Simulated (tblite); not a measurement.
Compound: C₄H₉F₃Si₂.
Bonds: F1–C2, C2–F3, C2–F4, C2–Si5, Si5–Si6, Si6–C7, C7–C8, C8–C9, C7–C9. Hydrogens: H10, H11 on Si5; H12, H13 on Si6; H14 on C7; H15, H16 on C8; H17, H18 on C9.

The geometry is computed with GFN2-xTB (gas phase).

What internal coordinates does the optimisation give?

```
               bond  length (bohr)   order
F1–C2, C2–F3, C2–F4          2.552  single
             C2–Si5          3.678  single
            Si5–Si6          4.390  single
             Si6–C7          3.561  single
       C7–C8, C7–C9          2.841  single
              C8–C9          2.818  single
   Si5–H10, Si5–H11          2.771  single
   Si6–H12, Si6–H13          2.781  single
             C7–H14          2.049  single
     C8–H15, C9–H17          2.041  single
     C8–H16, C9–H18          2.040  single
```

Bonds in one row agree within 0.02 bohr and their mean is given. Orders are formal, as drawn. A selection of angles:
```
     angle  degrees
  F1–C2–F3    105.7
 F1–C2–Si5    112.0
 F4–C2–Si5    114.3
C2–Si5–Si6    104.7
Si5–Si6–C7    107.7
 Si6–C7–C8    119.7
  C8–C7–C9     59.4
  C7–C8–C9     60.2
```

Torsions: F1–C2–Si5–Si6 59° (synclinal); C2–Si5–Si6–C7 180° (antiperiplanar); Si5–Si6–C7–C8 -86° (synclinal); Si6–C7–C8–C9 -110° (anticlinal); Si6–C7–C9–C8 109° (anticlinal). The mirror-image conformer, all signs reversed, is as good.

Si5 (SiH2 silicon) is distorted tetrahedral (angles from 101.3° to 120.1°). The 2 C–Si bonds span 1.885 Å (Si6–C7, drawn single) to 1.946 Å (C2–Si5, drawn single), a spread of 0.061 Å. Si6 (SiH2 silicon) is tetrahedral (angles from 107.5° to 112.5°). The 3-membered ring C7–C8–C9 has internal angles of 59.4° to 60.3°.

Point group: C1 (no symmetry element, even within 0.4 Å). Its lowest GFN2-xTB frequency is 15 cm⁻¹, too small to tell a flat minimum from a shallow saddle. One conformer, not necessarily the lowest. 2 starts were optimised and ended at 0.00 and 0.06 kcal/mol (GFN2-xTB); the lowest of these is shown.

Wall times with 18 atoms in the input: GFN2-xTB geometry optimisation, 1.6 s; GFN2-xTB harmonic vibrations run, 2.6 s. They ran on one thread of Intel Xeon at 2.5 GHz. Each time covers all that its run computed. The hosts were shared with other jobs.
